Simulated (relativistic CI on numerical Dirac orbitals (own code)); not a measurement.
## Ds⁷¹⁺: q coefficients and field-shift factors

Method of calculation: Dirac-Coulomb-Breit CI, KLI orbitals optimised for each configuration, derivatives by finite differences, unscaled Slater integrals, QED left out (own radial code, finite nucleus).

Configuration list (outside the closed core [Ar] 3d10): 4s²4p⁶4d³, 4s²4p⁶4d²4f, 4s²4p⁶4d4f², 4s²4p⁵4d⁴, 4s4p⁶4d⁴, 4p⁶4d⁵, 4s²4p⁶4d4f5s, 4s²4p⁶4d²5s. Levels of other configurations are missing.

With x = (α/α₀)² − 1 an excitation energy changes as ω = ω₀ + qx; K = 2q/ω₀ is the relative enhancement. Terms are leading LS components, so labels can repeat. The field-shift factor is F = δν/δ⟨r²⟩ for the transition from the lowest level.

Lowest level 4s²4p⁶4d³ ²D3/2.

| Level | ω₀ (cm⁻¹) | q (cm⁻¹) | K | F (GHz/fm²) |
| --- | --- | --- | --- | --- |
| 4s²4p⁶4d³ ⁴F5/2 | 1126590 | 1.237e+06 | 2.2 | 305 |
| 4s²4p⁶4d³ ⁴P3/2 | 1155945 | 1.236e+06 | 2.14 | 304 |
| 4s²4p⁶4d³ ²H9/2 | 1186414 | 1.23e+06 | 2.07 | 311 |
| 4s²4p⁶4d³ ⁴P1/2 | 1187972 | 1.237e+06 | 2.08 | 302 |
| 4s²4p⁶4d³ ²G7/2 | 1190008 | 1.236e+06 | 2.08 | 307 |
| 4s²4p⁶4d³ ²D5/2 | 1328186 | 1.247e+06 | 1.88 | 310 |
| 4s²4p⁶4d³ ⁴F7/2 | 2300952 | 2.474e+06 | 2.15 | 612 |
| 4s²4p⁶4d³ ⁴F9/2 | 2333862 | 2.473e+06 | 2.12 | 616 |
| 4s²4p⁶4d³ ⁴P3/2 | 2354477 | 2.478e+06 | 2.11 | 608 |
| 4s²4p⁶4d³ ²P1/2 | 2372803 | 2.478e+06 | 2.09 | 609 |
| 4s²4p⁶4d³ ⁴P5/2 | 2373228 | 2.476e+06 | 2.09 | 603 |
| 4s²4p⁶4d³ ²H11/2 | 2388159 | 2.469e+06 | 2.07 | 622 |
| 4s²4p⁶4d³ ²F7/2 | 2432670 | 2.473e+06 | 2.03 | 612 |

At this charge energies of transitions that change n are usually good to better than 1 %, and those within a shell (Δn = 0) to a few per cent.
